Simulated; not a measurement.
`C=N[SiH](O)[SiH3]` + `BC` → `O[SiH2][SiH3]` + `BCN=C`  (redistribution)

Computed with an electronic-structure code on PBE0-D4/def2-TZVP structures; ΔE is electronic, products minus reactants. CCSD(T)/CBS is the MP2 limit (def2-TZVPP, def2-QZVPP) plus CCSD(T) − MP2 in def2-TZVPP, frozen cores. This one scheme is used for every species. DFT in def2-TZVPP. B3LYP here is the variant with VWN-RPA as its local correlation; programs differ in this. HSE06 is defined as in plane-wave codes. One conformer a species, not always the lowest.

Question: Is it downhill or uphill in electronic energy at CCSD(T)/CBS, and by how much? (Best estimate.)

Answer: the program gave: Uphill: ΔE = +113.0 kJ/mol.

Question: What do these levels give: revPBE-D4, B3LYP-D4, HSE06-D4, ωB97X-V, PBE-QIDH, PBE, r2SCAN, r2SCAN0, CCSD/def2-SVP, HF/def2-TZVPP, SCS-MP2/def2-TZVPP, CCSD/def2-TZVPP? (An estimate is asked.)

Answer: The calculation gave: revPBE-D4 105.2, B3LYP-D4 113.6, HSE06-D4 108.2, ωB97X-V 109.6, PBE-QIDH 111.9, PBE 102.3, r2SCAN 112.0, r2SCAN0 113.3, CCSD/def2-SVP 97.0, HF/def2-TZVPP 115.0, SCS-MP2/def2-TZVPP 113.0, CCSD/def2-TZVPP 111.1 kJ/mol.

Largest T1 diagnostic among the species: 0.013.

Leaving LDA and LC-ωPBE aside and taking each functional with its dispersion term where it has one, the values, not all of them listed here, spread over 12.6 kJ/mol, from PBE-D4 to BHLYP-D4. From BLYP to BHLYP (50 % exact exchange), in def2-TZVPP and without D4, ΔE moves by +6.8 kJ/mol.

Wall times of runs on species here (7 to 12 atoms): revPBE-D4/def2-TZVPP single point (4 runs), 1.2 to 2.1 s each; PBE0-D4/def2-TZVPP single point (4 runs), 1.3 to 2.9 s each; wB97X-V/def2-TZVPP single point (4 runs), 3.7 to 8.5 s each; PBE0-D4/def2-TZVP vibrational analysis (4 runs), 38 s to 2.4 min each. They ran on 2 to 4 threads of various AMD EPYC, Arm Neoverse and Intel Xeon processors (where recorded). Some hosts were shared with other jobs. The program was a development build.
